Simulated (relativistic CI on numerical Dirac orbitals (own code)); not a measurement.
## Sensitivity of the levels of Th46+ to α and to the nuclear radius

Computed by Dirac-Coulomb-Breit CI, KLI orbitals optimised for each configuration, derivatives by finite differences, unscaled Slater integrals, QED left out (own radial code, finite nucleus).

Configuration list (outside the closed core [Ar] 3d10): 4s²4p⁶4d⁸, 4s²4p⁶4d⁷4f, 4s²4p⁵4d⁹, 4s²4p⁴4d¹⁰, 4s²4p⁵4d⁸4f, 4s4p⁶4d⁹, 4s4p⁶4d⁸4f, 4p⁶4d¹⁰. Levels of other configurations are missing.

With x = (α/α₀)² − 1 an excitation energy changes as ω = ω₀ + qx; K = 2q/ω₀ is the relative enhancement. Terms are leading LS components, so labels can repeat. The field-shift factor is F = δν/δ⟨r²⟩ for the transition from the lowest level.

Lowest level 4s²4p⁶4d⁸ ³F4.

```tsv
Level	ω₀ (cm⁻¹)	q (cm⁻¹)	F (GHz/fm²)
4s²4p⁶4d⁸ ¹D2	37457	88.71	-0.854
4s²4p⁶4d⁸ ¹S0	126012	7429	1.17
4s²4p⁶4d⁸ ³F3	384730	407600	25.6
4s²4p⁶4d⁸ ³P2	425404	409200	25.7
4s²4p⁶4d⁸ ³P1	444504	409500	26.7
4s²4p⁶4d⁸ ¹G4	448871	404600	26.6
4s²4p⁶4d⁸ ³F2	801270	816400	50.6
4s²4p⁶4d⁸ ³P0	906784	813700	52.5
4s²4p⁶4d⁷4f ³G°4	2170891	17380	71.6
4s²4p⁶4d⁷4f ⁵G°5	2183553	23450	72.6
4s²4p⁶4d⁷4f ³D°3	2186147	65580	70.3
4s²4p⁶4d⁷4f ³P°2	2197219	37020	71.1
4s²4p⁶4d⁷4f ³F°2	2206633	36000	70.1
4s²4p⁶4d⁷4f ³H°6	2210338	19800	72.6
4s²4p⁶4d⁷4f ³I°7	2218708	8607	72.7
4s²4p⁶4d⁷4f ³D°1	2223989	31840	68.8
4s²4p⁶4d⁷4f ³G°4	2237699	19560	71.2
4s²4p⁶4d⁷4f ³F°3	2250926	24790	72.5
4s²4p⁵4d⁹ ¹D°2	2271529	340900	65.8
4s²4p⁵4d⁹ ³F°4	2273568	438000	61.2
4s²4p⁶4d⁷4f ³P°0	2275006	20940	72.7
4s²4p⁵4d⁹ ³D°3	2286967	247500	71.8
4s²4p⁶4d⁷4f ³H°6	2296808	114400	80.8
```

At this charge energies of transitions that change n are usually good to better than 1 %, and those within a shell (Δn = 0) to a few per cent.

**Question.** Which transition from the lowest level has the largest |K|?

**Answer.** 4s²4p⁶4d⁸ ³F3 at 384730 cm⁻¹, K = 2.12.
